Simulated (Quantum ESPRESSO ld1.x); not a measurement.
All-electron atom: Fr85+ in [He].

All-electron calculation, non-relativistic Kohn-Sham, LDA (Slater exchange, VWN5 correlation), spin-unpolarised, spherical densities, point nucleus; relativity is left out, which matters for an element this heavy. Program: ld1.x of Quantum ESPRESSO 7.5.

Energy parts (Ry):
| part | energy |
|---|---|
| total | -15014.7374 |
| kinetic | 15014.1959 |
| electron-nucleus | -30151.8984 |
| Hartree | 216.4727 |
| exchange-correlation | -93.5076 |

Orbitals (lengths in bohr, moments of r in powers of bohr; r(max) is where P^2 peaks; r(90%) holds 90 % of the orbital's charge):
orbital  occ.  eigenvalue (Ry)  r(90%)  r(max)
1s          2       -7414.6267  0.0308   0.011
2s          0       -1828.6949   0.106   0.061
2p          0       -1819.9471  0.0934   0.047

The highest occupied level is 1s at -100881 eV. The density falls to 0.001 e/bohr^3 at r = 0.11 bohr. Summed over all electrons, <r^2> = 0.0008013 bohr^2, which gives a Langevin (diamagnetic) susceptibility term of -0.000635 x 10^-6 cm^3/mol. Virial ratio -V/T = 2.00004. For comparison, the ionisation energy in NIST's Atomic Spectra Database is 113821.9 eV (theoretical). In exact Kohn-Sham theory the highest level is minus the ionisation energy, but local and semilocal functionals leave it too shallow, through self-interaction and a potential that decays too fast; potentials with the right tail come closer.

Cost: the run behind this needed 0.69 s (wall time) on one thread (processor not recorded).
